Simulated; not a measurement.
Reaction (redistribution): `CS[SiH2][SeH]` + `C=C([SiH3])S` → `CS[SiH2]S` + `C=C([SiH3])[SeH]`

Program: an electronic-structure code. Geometries: PBE0-D4/def2-TZVP. ΔE: electronic, gas phase. CCSD(T)/CBS is the MP2 limit (def2-TZVPP, def2-QZVPP) plus CCSD(T) − MP2 in def2-TZVPP, frozen cores. Functionals use def2-TZVPP. B3LYP here is the variant with VWN-RPA as its local correlation; programs differ in this. For Se outer-core shells are correlated without core-valence functions, which leaves a few kJ/mol of doubt a bond. Scalar relativity is left out up to krypton. Each species was taken in one conformer, which may not be the lowest.

**Question.** Is it downhill or uphill in electronic energy at CCSD(T)/CBS, and by how much? (An estimate is asked.)

**Answer.** Computed: Downhill: ΔE = -1.1 kcal/mol.

**Question.** What do these levels give: PBE-D4, r2SCAN-D4, PBE, r2SCAN, B3LYP, SCS-MP2/def2-TZVPP, CCSD/def2-TZVPP, CCSD(T)/def2-TZVPP, MP2/def2-QZVPP, SCS-MP2/def2-QZVPP, HF/CBS(def2), MP2/CBS(def2)? (An estimate is asked.)

**Answer.** The program gave: PBE-D4 -0.4, r2SCAN-D4 -0.7, PBE -0.4, r2SCAN -0.7, B3LYP -0.8, SCS-MP2/def2-TZVPP -2.1, CCSD/def2-TZVPP -1.9, CCSD(T)/def2-TZVPP -2.0, MP2/def2-QZVPP -1.5, SCS-MP2/def2-QZVPP -1.7, HF/CBS(def2) -1.2, MP2/CBS(def2) -1.1 kcal/mol.

Largest T1 diagnostic among the species: 0.012.

In def2-TZVPP, CCSD(T) changes the Hartree–Fock value by −0.8 kcal/mol (the triples alone add −0.0 kcal/mol) and MP2 changes it by −0.9 kcal/mol.

Wall-clock times of runs on species here (10 atoms): PBE-D4/def2-TZVPP single point (4 runs), 2.8 to 3.5 s each; r2SCAN-D4/def2-TZVPP single point (4 runs), 6 to 7.5 s each; PBE0-D4/def2-TZVP relaxation (4 runs), 29 to 89 s each; CCSD(T)/def2-TZVPP single point (4 runs), 1.9 to 4.8 min each. They ran on 2 to 4 threads of various AMD EPYC and Arm Neoverse processors. The hosts were shared with other jobs. The program was a development build.
